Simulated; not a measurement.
Values are calculated unless marked as measured or tabulated.
Exchange energies: the exact (Fock) value of the Kohn-Sham orbitals and density-functional approximations, in hartree. Species: Cr+ [Ar] 3d5; Ge2+ [Ar] 3d10 4s2; Pb2+ [Hg]; Po4+ [Hg]; Cm3+ [Rn] 5f7. Level of theory: non-relativistic Kohn-Sham, r2SCAN, spin-polarised, spherical densities, point nucleus; meta-GGA in the generalised Kohn-Sham scheme (a radial shooting solver on a logarithmic mesh with Libxc functionals). Every spin shell is full or empty, so the densities are truly spherical. Functionals are evaluated on that one density, not self-consistently.

| functional | Cr+ | Ge2+ | Pb2+ | Po4+ | Cm3+ |
|---|---|---|---|---|---|
| exact | -47.5992 | -76.8965 | -358.705 | -372.104 | -462.004 |
| LDA | -44.471 | -72.540 | -345.16 | -358.12 | -445.72 |
| B88 | -47.694 | -77.087 | -358.89 | -372.23 | -462.18 |
| PBE | -47.451 | -76.716 | -357.44 | -370.73 | -460.38 |
| PBEsol | -46.245 | -75.002 | -352.28 | -365.43 | -454.21 |
| revPBE | -47.590 | -76.877 | -357.74 | -371.04 | -460.72 |
| PW86 | -47.818 | -77.131 | -357.25 | -370.50 | -459.85 |
| OPTX | -47.875 | -77.622 | -365.57 | -379.27 | -471.65 |
| AM05 | -44.805 | -72.931 | -345.86 | -358.84 | -446.50 |
| SOGGA | -46.232 | -74.987 | -352.25 | -365.40 | -454.17 |
| G96 | -47.778 | -77.268 | -360.32 | -373.73 | -464.12 |
| EV93 | -47.938 | -77.147 | -356.82 | -370.09 | -459.37 |
| APBE | -47.924 | -77.394 | -359.53 | -372.87 | -462.88 |
| revTPSS | -47.368 | -76.428 | -355.44 | -368.67 | -457.83 |

Run times: 5 timed runs behind this took 0.16 to 0.32 s of wall time each (median 0.27 s), on one thread of Intel Xeon Platinum 8375C. The hosts were shared with other jobs.
